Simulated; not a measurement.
Results of a calculation; reference values are marked as such.
Species: the iridium ion Ir+. Configuration: [Xe] 4f14 5d7 6s1. Code: a radial shooting solver on a logarithmic mesh with Libxc functionals. Model: scalar-relativistic Kohn-Sham, LDA (Slater exchange, Perdew-Wang correlation), spin-polarised, spherical densities, point nucleus; open shells are filled with parallel spins first (spin-orbit coupling, left out, can overturn this in heavy ions).

Unscreened Slater integrals over Kohn-Sham orbitals (eV). They are taken over the spin-up orbitals. Empty in this configuration: 6p.

\begin{tabular}{lr}
integral & value \\ \hline
F0(6s,6s) & 9.2419 \\
F0(6s,5d) & 10.785 \\
G2(6s,5d) & 2.8545 \\
F0(6s,5p) & 11.470 \\
G1(6s,5p) & 0.86739 \\
F0(6s,4f) & 12.131 \\
G3(6s,4f) & 0.33697 \\
F0(6s,6p) & 7.8717 \\
G1(6s,6p) & 4.7539 \\
F0(5d,5d) & 14.816 \\
F2(5d,5d) & 7.5731 \\
F4(5d,5d) & 4.9679 \\
F0(5d,5p) & 17.254 \\
F2(5d,5p) & 8.2929 \\
G1(5d,5p) & 9.8190 \\
G3(5d,5p) & 6.0443 \\
F0(5d,4f) & 19.406 \\
F2(5d,4f) & 4.3278 \\
F4(5d,4f) & 1.9920 \\
G1(5d,4f) & 1.4553 \\
G3(5d,4f) & 1.3380 \\
G5(5d,4f) & 1.0615 \\
F0(5d,6p) & 8.6319 \\
F2(5d,6p) & 2.8340 \\
G1(5d,6p) & 1.4802 \\
G3(5d,6p) & 1.1413 \\
F0(5p,5p) & 21.576 \\
F2(5p,5p) & 11.607 \\
F0(5p,4f) & 26.572 \\
F2(5p,4f) & 8.3019 \\
G2(5p,4f) & 3.3161 \\
G4(5p,4f) & 2.7610 \\
F0(5p,6p) & 8.9730 \\
F2(5p,6p) & 1.8959 \\
G0(5p,6p) & 0.33229 \\
G2(5p,6p) & 0.44297 \\
F0(4f,4f) & 46.572 \\
F2(4f,4f) & 22.896 \\
F4(4f,4f) & 14.527 \\
F6(4f,4f) & 10.499 \\
F0(4f,6p) & 9.3354 \\
F2(4f,6p) & 0.84917 \\
G2(4f,6p) & 0.19934 \\
G4(4f,6p) & 0.18286 \\
F0(6p,6p) & 7.0417 \\
F2(6p,6p) & 3.8131 \\
\end{tabular}

Derived for the open shells (J is the average intra-shell exchange parameter used in DFT+U). 5d: Racah B = F2/49 - 5 F4/441 = 0.09823 eV, C = 35 F4/441 = 0.3943 eV, C/B = 4.01, F4/F2 = 0.656, J = (F2 + F4)/14 = 0.8958 eV.

Timing: the calculation behind this took 0.44 s on one thread (processor not recorded).
